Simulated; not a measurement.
Results at the PBE0-D4/def2-TZVP geometry: HOMO energy (PBE0/def2-TZVPP) -8.70 eV; size of the dipole moment (ωB97M-V/def2-TZVPP) 2.21 D; LUMO energy (ωB97M-V/def2-TZVPP) 3.28 eV.

Task: Which molecule gave them?
A. `CCCF`
B. `FCC(F)CC(F)F`
C. `FC1CCC1`
D. `FC1CO1`

Result: D. The others give `FCC(F)CC(F)F`: -9.50, 2.01, 2.52; `FC1CCC1`: -8.67, 1.85, 2.74; `CCCF`: -9.26, 1.81, 2.74.

Wall-clock times of runs on species here: PBE0-D4/def2-TZVP vibrational analysis (4 runs), 67 s to 3.9 min each. They ran on 2 to 4 threads of AMD EPYC 7R13 or Intel Xeon Platinum 8175M (where recorded), plus one NVIDIA H100 GPU for one of the runs. Some shared hosts and GPUs; development build.
